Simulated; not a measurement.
Consider the redistribution: `[OH][GeH2][SH]` + `N[CH2][GeH]([OH])[F]` → `N[CH2][GeH2][OH]` + `[OH][GeH]([F])[SH]`.

Computed with an electronic-structure code on PBE0-D4/def2-TZVP structures; ΔE is electronic, products minus reactants. CBS: MP2 limit from def2 TZ/QZ plus the TZ coupled-cluster correction, frozen cores. For Ge outer-core shells are correlated without core-valence functions, which leaves a few kJ/mol of doubt a bond. Scalar relativity is left out up to krypton. One conformer a species, not always the lowest.

```tsv
species	CCSD(T)/CBS(def2) energy (Eh)
`[OH][GeH2][SH]`	-2551.50958
`N[CH2][GeH]([OH])[F]`	-2347.50514
`N[CH2][GeH2][OH]`	-2248.26277
`[OH][GeH]([F])[SH]`	-2650.74902
```

(1) Work out ΔE.

Largest T1 diagnostic among the species: 0.012.

Results:

(1) ΔE = (-2248.26277) + (-2650.74902) − (-2551.50958) − (-2347.50514) = 0.00293 Eh = +0.08 eV.

Wall-clock times of runs on species here: PBE0-D4/def2-TZVP vibrational analysis (3 runs), 89 s to 2.6 min each. They ran on 2 to 4 threads of Arm Neoverse V1. Shared hosts; development build.
